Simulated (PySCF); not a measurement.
**How the electrostatic solvation energy scales with the dielectric constant**

System: HBrF2Si, singlet, geometry from GFN2-xTB. Level: B3LYP/6-31G (PySCF). Sums are taken with unrounded values, so a last digit can differ.

IEF-PCM at a fixed geometry gives E(solvent) - E(gas) = -3.72 kcal/mol in dichloromethane (ε = 8.93). Other solvents: tetrahydrofuran (ε = 7.4257), chloroform (ε = 4.7113), toluene (ε = 2.3741).

Problem. Estimate the other solvents by scaling with f(ε) = (ε - 1)/(2ε + 1) (Onsager, for a dipole).

Solution. f = 0.4205 for dichloromethane; each estimate is -3.72 × f(ε)/0.4205.
| solvent | f(ε) | estimate (kcal/mol) | IEF-PCM run (kcal/mol) |
|---|---|---|---|
| tetrahydrofuran | 0.4054 | -3.59 | -3.58 |
| chloroform | 0.3561 | -3.15 | -3.11 |
| toluene | 0.2390 | -2.11 | -2.05 |
The scaling leaves out higher multipoles, the cavity's shape and the solute's polarisation. Cavity and dispersion terms are in neither column.
